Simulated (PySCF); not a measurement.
The dipole of `CC(C)n1ccpc1Cl` from its density and from atomic charges.

Coordinates (GFN2-xTB, Å) and charges (e) from the PBE0/pcSseg-1 density (PySCF):

| atom | x | y | z | Mulliken | IAO | Hirshfeld | ESP-fitted |
| --- | --- | --- | --- | --- | --- | --- | --- |
| C1 | -1.553 | -0.307 | -1.064 | -0.1998 | -0.4231 | -0.1178 | -0.5010 |
| C2 | -0.883 | 0.248 | 0.192 | -0.1590 | -0.0024 | +0.0327 | +0.3564 |
| C3 | -1.110 | -0.653 | 1.405 | -0.1999 | -0.4231 | -0.1178 | -0.4993 |
| N4 | 0.539 | 0.435 | -0.037 | -0.5443 | -0.0533 | +0.0023 | +0.3652 |
| C5 | 1.388 | -0.584 | -0.332 | +0.2128 | -0.0994 | -0.0243 | -0.5017 |
| C6 | 2.679 | -0.196 | -0.508 | -0.4615 | -0.4185 | -0.1470 | -0.1133 |
| P7 | 2.890 | 1.537 | -0.303 | +0.3905 | +0.2631 | -0.0021 | -0.0974 |
| C8 | 1.195 | 1.622 | 0.013 | -0.0682 | -0.2106 | -0.0221 | -0.1875 |
| Cl9 | 0.335 | 3.067 | 0.369 | -0.0818 | +0.0012 | -0.0124 | -0.0285 |
| H10 | -1.189 | -1.306 | -1.292 | +0.1106 | +0.1400 | +0.0421 | +0.1299 |
| H11 | -2.628 | -0.358 | -0.915 | +0.1220 | +0.1489 | +0.0498 | +0.1451 |
| H12 | -1.350 | 0.339 | -1.915 | +0.1334 | +0.1544 | +0.0454 | +0.1228 |
| H13 | -1.299 | 1.238 | 0.405 | +0.1467 | +0.1557 | +0.0317 | -0.0039 |
| H14 | -0.597 | -0.249 | 2.275 | +0.1335 | +0.1544 | +0.0454 | +0.1222 |
| H15 | -0.740 | -1.658 | 1.220 | +0.1107 | +0.1400 | +0.0420 | +0.1289 |
| H16 | -2.172 | -0.712 | 1.625 | +0.1220 | +0.1489 | +0.0498 | +0.1455 |
| H17 | 1.006 | -1.585 | -0.404 | +0.1157 | +0.1559 | +0.0556 | +0.2437 |
| H18 | 3.480 | -0.871 | -0.747 | +0.1165 | +0.1678 | +0.0468 | +0.1729 |

Problem. Form Σ q r in debye for every column and set it beside the full dipole.

Solution. The full density gives (-3.11, -2.71, 0.18) D, 4.12 D in size; dipole vectors point from the negative to the positive end.

```csv
scheme,μx,μy,μz,size (D),share of the full size (%),angle to the full dipole (°)
Mulliken,-1.30,-2.06,-0.06,2.44,59,17
IAO,-1.91,-0.83,0.23,2.09,51,18
Hirshfeld,-1.96,-0.84,0.23,2.15,52,18
ESP-fitted,-3.05,-2.73,0.16,4.10,99,1
```

Problem. Which set comes closest?

Solution. Length of the difference vector: ESP-fitted 0.06 D, Mulliken 1.93 D, Hirshfeld 2.19 D, IAO 2.23 D. Closest: ESP-fitted. 

Problem. What is left for the Hirshfeld atoms' own dipoles?

Solution. The shares of the density sum to the whole, so what Σ q r misses lies in dipoles about the nuclei. The atomic dipoles sum to (-3.11, -2.71, 0.18) − (-1.96, -0.84, 0.23) = (-1.15, -1.87, -0.05) D, 2.19 D in size.

Problem. With the origin at the mean of the coordinates, (0.000, 0.000, -0.001) Å, which are the largest single terms, by size, of the IAO dipole along the direction of the full one?

Solution. P7 -4.04, C6 +3.84, C1 -2.69, C3 -2.69, C8 +1.99 D; all 18 atoms together +1.99 D. The single terms depend on the origin, their sum doesn't.

Problem. Give the size of the full dipole in other units.

Solution. 4.12 D = 1.622 au = 0.858 e·Å = 13.75 × 10⁻³⁰ C·m.

Isolated species at its GFN2-xTB geometry (one conformer only).

These values come from a run that also computed NMR shieldings. The run took about 1.7 min of CPU time (one thread, shared machine).

Conformer computed: `[CH3:1][CH:2]([CH3:3])[n:4]1[cH:5][cH:6][p:7][c:8]1[Cl:9]`: C1–C2–N4–C5 -62°.
